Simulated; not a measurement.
Values are calculated unless marked as measured or tabulated.
The indium ion In2+, configuration [Kr] 4d10 4f1 (not the ground configuration). Code: a radial shooting solver on a logarithmic mesh with Libxc functionals. Model: Dirac Kohn-Sham, B86b exchange with PBE correlation, spin-unpolarised, spherical densities, finite nucleus; open shells are shared between the two j in proportion to 2j + 1; Fermi nuclear charge, rms radius 4.6156 fm.

X-ray form factor f0, the Fourier transform of the density (f0(0) = 47):

sin(theta)/lambda (1/angstrom)  f0 (electrons)
0.05                                    46.050
0.1                                     44.220
0.15                                    42.132
0.2                                     39.670
0.25                                    36.972
0.3                                     34.255
0.4                                     29.321
0.5                                     25.421
0.6                                     22.529
0.8                                     18.724
1                                       16.046
1.25                                    13.096
1.5                                     10.518
2                                        7.120

The calculation behind this took 0.11 s on one thread of AMD EPYC 7R43. The host was shared, so the time is rough.
